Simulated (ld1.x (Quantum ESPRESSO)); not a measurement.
**Logarithmic derivatives: Tm, TM**

* Element: thulium (Tm)
* Generator: ld1.x (Quantum ESPRESSO) 7.5
* Type: norm-conserving Troullier–Martins (Kleinman–Bylander form)
* Functional: PBE
* Relativity: fully relativistic
* Frozen core: [Kr] 4d10
* Valence charge: 23
* Reference configuration: 4f13 5s2 5p6 5d0 6s2 6p0
* Partial waves: 5s (bound): rc 1.50 bohr; 5p (bound): rc 2.45 bohr; 5d (bound, empty): rc 2.45 bohr; 4f (bound): rc 0.80 bohr
* Local potential: all-electron potential smoothed inside 1.45 bohr (lloc = -2)
* Core correction: Bessel-smoothed model core inside 0.45 bohr

Open shells are filled in proportion to 2j + 1 (rel_dist='average').

Occupied shells without a wave of their own: 6s. They enter only through the test configuration that unscreens the potential, and ld1.x also counts them in the model core charge.

The phase is arctan(r·u′/u) with u = r·R(r), unwrapped; energies in Ry, scanned from -6 to 5 Ry. A pole is an energy at which the radial function vanishes at the test radius. The pseudo phase is shifted by a multiple of π to meet the all-electron one at the reference energy, and phase errors are pseudo minus all-electron; the curves can meet again beyond the range given. Levels narrower than the energy grid can be missing from the lists of poles.

```json
{"channel": "s", "radius (bohr)": "2.64", "reference energy (Ry)": "-3.92", "poles, all-electron": "-3.84, 3.38", "poles, pseudo": "-3.84, 3.22", "unbroken range about the reference energy with phases within 0.05 rad": "the whole range", "phase error 1 Ry above the reference energy (rad)": "-0.000"}
{"channel": "p1/2", "radius (bohr)": "2.64", "reference energy (Ry)": "-2.28", "poles, all-electron": "-2.10, 4.65", "poles, pseudo": "-2.10, 4.09", "unbroken range about the reference energy with phases within 0.05 rad": "below 0.6", "phase error 1 Ry above the reference energy (rad)": "-0.002"}
{"channel": "p3/2", "radius (bohr)": "2.64", "reference energy (Ry)": "-1.86", "poles, all-electron": "-1.60", "poles, pseudo": "-1.60, 4.38", "unbroken range about the reference energy with phases within 0.05 rad": "below 0.8", "phase error 1 Ry above the reference energy (rad)": "-0.003"}
{"channel": "d3/2", "radius (bohr)": "2.64", "reference energy (Ry)": "-0.07", "poles, all-electron": "1.04", "poles, pseudo": "1.03", "unbroken range about the reference energy with phases within 0.05 rad": "below 3.3", "phase error 1 Ry above the reference energy (rad)": "-0.001"}
{"channel": "d5/2", "radius (bohr)": "2.64", "reference energy (Ry)": "-0.05", "poles, all-electron": "1.12", "poles, pseudo": "1.12", "unbroken range about the reference energy with phases within 0.05 rad": "below 3.3", "phase error 1 Ry above the reference energy (rad)": "-0.001"}
{"channel": "f5/2", "radius (bohr)": "2.64", "reference energy (Ry)": "-0.28", "poles, all-electron": "-0.24, 4.41", "poles, pseudo": "-0.24, 4.67", "unbroken range about the reference energy with phases within 0.05 rad": "below 1.7", "phase error 1 Ry above the reference energy (rad)": "+0.005"}
{"channel": "f7/2", "radius (bohr)": "2.64", "reference energy (Ry)": "-0.19", "poles, all-electron": "-0.15, 4.44", "poles, pseudo": "-0.15, 4.70", "unbroken range about the reference energy with phases within 0.05 rad": "below 1.7", "phase error 1 Ry above the reference energy (rad)": "+0.005"}
```

A Bessel basis up to 400 Ry misses an occupied level by 0.04 Ry, so cutoffs and ghosts were not judged. ld1.x takes every shell without a wave as core, so the model core holds the 6s electrons as well and exchange and correlation see them twice. This cancels in the reference configuration, but the file is broken for other ones, and its errors say nothing about a proper core correction.

Phases in the f5/2 channel:

```json
{"E (Ry)": "-6.00", "all-electron": "1.427", "pseudo": "1.427"}
{"E (Ry)": "-5.48", "all-electron": "1.421", "pseudo": "1.421"}
{"E (Ry)": "-4.96", "all-electron": "1.415", "pseudo": "1.415"}
{"E (Ry)": "-4.44", "all-electron": "1.407", "pseudo": "1.407"}
{"E (Ry)": "-3.92", "all-electron": "1.399", "pseudo": "1.399"}
{"E (Ry)": "-3.40", "all-electron": "1.389", "pseudo": "1.389"}
{"E (Ry)": "-2.88", "all-electron": "1.377", "pseudo": "1.377"}
{"E (Ry)": "-2.36", "all-electron": "1.362", "pseudo": "1.362"}
{"E (Ry)": "-1.84", "all-electron": "1.343", "pseudo": "1.343"}
{"E (Ry)": "-1.32", "all-electron": "1.317", "pseudo": "1.317"}
{"E (Ry)": "-0.80", "all-electron": "1.272", "pseudo": "1.272"}
{"E (Ry)": "-0.28", "all-electron": "-1.088", "pseudo": "-1.065"}
{"E (Ry)": "0.24", "all-electron": "-1.897", "pseudo": "-1.895"}
{"E (Ry)": "0.76", "all-electron": "-2.011", "pseudo": "-2.006"}
{"E (Ry)": "1.28", "all-electron": "-2.224", "pseudo": "-2.206"}
{"E (Ry)": "1.80", "all-electron": "-2.805", "pseudo": "-2.732"}
{"E (Ry)": "2.32", "all-electron": "-3.875", "pseudo": "-3.777"}
{"E (Ry)": "2.84", "all-electron": "-4.362", "pseudo": "-4.314"}
{"E (Ry)": "3.36", "all-electron": "-4.548", "pseudo": "-4.516"}
{"E (Ry)": "3.88", "all-electron": "-4.645", "pseudo": "-4.619"}
{"E (Ry)": "4.40", "all-electron": "-4.711", "pseudo": "-4.685"}
{"E (Ry)": "4.92", "all-electron": "-4.765", "pseudo": "-4.735"}
```

Run time: the run behind this took 4 s (wall time) on one thread (processor not recorded).
